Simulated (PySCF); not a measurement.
Spinor energies of Fm⁷²⁺ (fermium, charge +72)

Start: [Ar] 3d10. Calculated with PySCF 2.14 in an uncontracted even-tempered set (15 s from 27 bohr⁻², ratio 2.8; 13 p from 35 bohr⁻², ratio 2.8; 8 d from 35 bohr⁻², ratio 2.8; 3 f from 120 bohr⁻², ratio 3): generalised Hartree-Fock with the X2C-1e Hamiltonian and a Gaussian nucleus; one run each with spin-orbit coupling (SO) switched off, then screened by Boettger's factors.

```tsv
spinor shell	electrons	ε, spin-free (eV)	ε, screened SO (eV)	weight of nominal j (screened SO)	rms radius, screened SO (bohr)
1s1/2	2	-147976.8	-147849.6	1.000	0.0133
2s1/2	2	-32737.7	-32699.7	1.000	0.0542
2p1/2	2	-27380.0	-31798.3	1.000	0.0450
2p3/2	4	-27380.0	-25925.4	1.000	0.0555
3s1/2	2	-11936.1	-11925.8	1.000	0.137
3p1/2	2	-10433.3	-11529.8	1.000	0.129
3p3/2	4	-10433.3	-10059.7	1.000	0.149
3d3/2	4	-9319.1	-9490.8	1.000	0.127
3d5/2	6	-9319.1	-9203.9	1.000	0.132
```

```tsv
quantity	spin-free	screened SO
E (hartree)	-29677.44683	-29823.90862
M_J	0	0
⟨J²⟩	0.000	0.000
⟨L²⟩	0.000	0.257
⟨S²⟩	0.000	0.257
```

Breit and QED terms are absent; they matter most for the inner s and p1/2 levels.

Densities and radii are taken from the X2C orbitals without a picture-change correction, which distorts them close to the nucleus.

Without spin-orbit coupling the j labels of p, d and f shells carry no meaning; the spin-free column gives the mean over the occupied spinors of each nl shell.
